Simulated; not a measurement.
All-electron atom: At LXXV in [Ne] 3s1 (the NIST ground configuration). Calculated with a radial shooting solver on a logarithmic mesh with Libxc functionals: Dirac Kohn-Sham, BLYP, spin-unpolarised, spherical densities, finite nucleus; Fermi nuclear charge, rms radius 5.5391 fm.

Normalised radial functions P(r) = r R(r) (large component), r in bohr:

```
   r/bohr * 1s1/2 (the largest magnitude, 6.72, reaches the edge; | marks zero)
 0.000816 |                *
 0.001013 |                  *
 0.001247 |                     *
 0.001547 |                         *
 0.001921 |                             *
 0.002365 |                                 *
 0.002935 |                                     *
 0.003642 |                                          *
 0.004485 |                                              *
 0.005566 |                                                  *
 0.006908 |                                                    *
 0.008505 |                                                      *
  0.01056 |                                                      *
   0.0131 |                                                   *
  0.01613 |                                               *
  0.02002 |                                        *
  0.02484 |                               *
  0.03059 |                      *
  0.03796 |              *
  0.04712 |       *
  0.05801 |   *
    0.072 |*
  0.08936 *
     0.11 *
   0.1365 *
   0.1695 *
   0.2086 *
    0.259 *
   0.3214 *
   0.3957 *
   0.4911 *
```

1s1/2: eigenvalue -102861 eV, 0 radial nodes, <r> = 0.0153 bohr, 90 % of the charge inside 0.0281 bohr.

The calculation behind this needed 0.04 s of wall time on one thread (processor not recorded).
